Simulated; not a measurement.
Program: an electronic-structure code. Geometries: PBE0-D4/def2-TZVP. ΔE: electronic, gas phase. CCSD(T)/CBS is the MP2 limit (def2-TZVPP, def2-QZVPP) plus CCSD(T) − MP2 in def2-TZVPP, frozen cores. DFT in def2-TZVPP. B3LYP here is the variant with VWN-RPA as its local correlation; programs differ in this. One conformer a species, not always the lowest. Close contacts that the SMILES don't draw, and that count in the energies: N···B 1.93 Å in `BB1C=NC1`; S···B 2.11 Å in `BCS[SiH](F)Cl`; N···B 1.89 Å in `B1C=NC1`.

Reaction (formal exchange of groups at a B–B bond): `BB1C=NC1` + `CS[SiH](F)Cl` → `BCS[SiH](F)Cl` + `B1C=NC1`

`BB1C=NC1`:

```xyz
10

B    -0.069    0.633    1.684
B     0.280    0.290    0.107
C     1.143   -0.755   -0.576
N     0.042   -1.162   -1.144
C    -0.711    0.121   -1.131
H     0.299    1.644    2.213
H    -0.747   -0.102    2.346
H     2.020   -1.388   -0.477
H    -0.471    0.707   -2.014
H    -1.789    0.013   -1.007
```

`CS[SiH](F)Cl`:

```xyz
9

C     0.332   -1.085   -1.035
S    -0.198   -1.137    0.704
Si   -0.414    0.910    1.098
F    -1.576    1.557    0.224
Cl    1.269    1.965    0.616
H     0.506   -2.119   -1.329
H    -0.446   -0.658   -1.666
H     1.257   -0.520   -1.138
H    -0.730    1.087    2.526
```

`BCS[SiH](F)Cl`:

```xyz
11

B     1.171    0.423   -0.780
C     0.043   -0.370   -1.487
S     0.307   -1.285    0.108
Si   -0.693   -0.049    1.540
F    -1.349   -1.071    2.565
Cl   -2.180    1.046    0.694
H     2.320    0.198   -1.009
H     0.859    1.374   -0.113
H    -0.976   -0.004   -1.552
H     0.287   -1.079   -2.274
H     0.211    0.817    2.307
```

`B1C=NC1`:

Z-matrix (Å, degrees):
```
B
N 1 1.890
C 1 1.568 2 50.4
C 1 1.513 2 43.3 3 -145.7
H 1 1.194 2 136.0 3 111.8
H 3 1.090 1 122.1 2 110.0
H 3 1.086 1 118.1 2 -104.7
H 4 1.085 1 146.9 2 -146.7
```

| level | ΔE (kJ/mol) |
| --- | --- |
| PBE-D4 | -39.6 |
| BLYP-D4 | -25.8 |
| B3LYP-D4 | -24.1 |
| PBE0 | -33.1 |
| r2SCANh | -34.8 |
| RPA@PBE/def2-TZVPP | -34.0 |
| CCSD(T)/def2-SVP | -33.1 |
| HF/CBS(def2) | 8.1 |

Problem. What does CCSD(T)/CBS give? (Best estimate.)

Solution. Computed: -33.5 kJ/mol. The listed levels differ from it by -6.1, 7.7, 9.4, 0.4, -1.3, -0.5, 0.4, 41.6 kJ/mol.

Problem. What do rigid-rotor, harmonic-oscillator terms from PBE0-D4/def2-TZVP frequencies (298.15 K, 1 bar) make of the CCSD(T)/CBS value? (Estimate.)

Solution. Computed: ΔZPE = +0.6 kJ/mol, ΔH = -35.5 kJ/mol, ΔS = -29 J/(mol·K), ΔG = -26.9 kJ/mol.

Largest T1 diagnostic among the species: 0.015.

In def2-TZVPP, CCSD(T) changes the Hartree–Fock value by −41.9 kJ/mol (the triples alone add −8.0 kJ/mol) and MP2 changes it by −52.6 kJ/mol. Leaving LDA and LC-ωPBE aside and taking each functional with its dispersion term where it has one, the values, not all of them listed here, spread over 20.3 kJ/mol, from PBE-D4 to BHLYP-D4. LDA lies −22.2 kJ/mol from PBE without D4. The D4 term adds −6.7 kJ/mol with B3LYP and −3.3 kJ/mol with PBE0; it sums over pairs of atoms, weighted by their polarisabilities, and B3LYP, whose exchange is more repulsive, gets the larger term.

CCSD(T)/CBS has its own doubt, a few kJ/mol and more with outer-core shells, so smaller differences from it don't rank the levels.

Wall-clock times of runs on species here (8 to 11 atoms): BLYP-D4/def2-TZVPP single point (4 runs), 1.7 to 3.7 s each; LC-wPBE/def2-TZVPP single point (4 runs), 2.1 to 4.3 s each; BHLYP-D4/def2-TZVPP single point (4 runs), 2.2 to 6.5 s each; B3LYP-D4/def2-TZVPP single point (4 runs), 2.9 to 9 s each; PBE0-D4/def2-TZVP relaxation (4 runs), 16 to 48 s each; PBE0-D4/def2-TZVP vibrational analysis (4 runs), 76 s to 4.2 min each. They ran on 2 to 4 threads of Arm Neoverse V1 or Arm Neoverse V2. The hosts were shared with other jobs. The program was a development build.
